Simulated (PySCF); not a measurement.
Isomers of C3H7NSi, one GFN2-xTB conformer each. Single-point energies are computed at PBE0/pcSseg-1 (PySCF, gas phase, no added dispersion term), electronic only.

**Question.** Rank them by PBE0/pcSseg-1 energy, lowest first (kcal/mol).
A. `[CH3:1][CH2:2][SiH2:3][C:4]#[N:5]` with C1–C2–Si3–C4 58°
B. `[SiH3:1][CH2:2][C@H:3]1[CH:4]=[N:5]1` with Si1–C2–C3–C4 -34°
C. `C[C@H]([SiH3])C#N`
D. `[H]/[N:5]=[CH:4]/[C:2](=[CH2:1])[SiH3:3]` with C1–C2–C4–N5 180°
E. `[H]/[N:1]=[CH:2]\[C@@H:3]1[CH2:4][SiH2:5]1` with N1–C2–C3–C4 -160°
F. `[SiH3:1][NH:2][CH:3]1[CH:4]=[CH:5]1` with Si1–N2–C3–C4 -117°
G. `[CH2:1]=[CH:2][SiH2:3][N:4]=[CH2:5]` with C1–C2–Si3–N4 133°, C2–Si3–N4–C5 -122°
H. `[CH2:1]=[N:2][SiH:3]1[CH2:4][CH2:5]1` with C1–N2–Si3–C4 155°

**Answer.** A (0.0), C (10.8), G (24.5), D (27.0), H (30.8), E (35.8), B (52.3), F (53.9).

As drawn, the lowest has a C≡N group and an Si–C bond, which the highest lacks; the highest has a three-membered ring, an N–H bond and a C=C bond outside aromatic rings, which the lowest lacks. Neighbours under 2.5 kcal/mol apart ([SiH3]C[C@H]1C=N1 and [SiH3]NC1C=C1) can change places with a better method, another conformer or zero-point energy. GFN2-xTB itself gives, in the same order: 11.4, 0.0, 15.7, 19.0, 24.6, 27.9, 33.4, 24.8. GFN2-xTB puts C[C@H]([SiH3])C#N lowest instead; measured from each level's own lowest isomer, the values differ by up to 29.1 kcal/mol ([SiH3]NC1C=C1: 24.8 against 53.9).

**Question.** Which frontier levels, dipoles and rotational constants go with these structures?

**Answer.** 
| SMILES | HOMO (eV, PBE0/pcSseg-1) | LUMO (eV) | dipole (D) | A, B, C (MHz) |
| --- | --- | --- | --- | --- |
| CC[SiH2]C#N | -9.07 | -0.36 | 3.99 | 5963, 2533, 1941 |
| C[C@H]([SiH3])C#N | -8.68 | 0.10 | 4.03 | 5406, 2976, 2089 |
| C=C[SiH2]N=C | -6.92 | -0.83 | 1.31 | 10065, 2057, 1896 |
| [H]/N=C/C(=C)[SiH3] | -7.77 | -1.40 | 2.34 | 4715, 4005, 2222 |
| C=N[SiH]1CC1 | -6.43 | -0.97 | 1.63 | 11258, 2408, 2352 |
| [H]/N=C\[C@@H]1C[SiH2]1 | -6.83 | -0.41 | 3.21 | 9407, 2390, 2126 |
| [SiH3]C[C@H]1C=N1 | -7.62 | -0.66 | 2.23 | 8122, 2827, 2438 |
| [SiH3]NC1C=C1 | -6.30 | -0.03 | 1.31 | 15781, 1963, 1892 |

Timing: 8 timed runs behind this (PBE0/pcSseg-1 NMR shielding; inputs of 12 atoms) needed 14 to 38 s of wall time each (median 22 s), on one thread of various Arm Neoverse and Intel Xeon processors (where recorded). Some hosts were shared, so the times are rough.
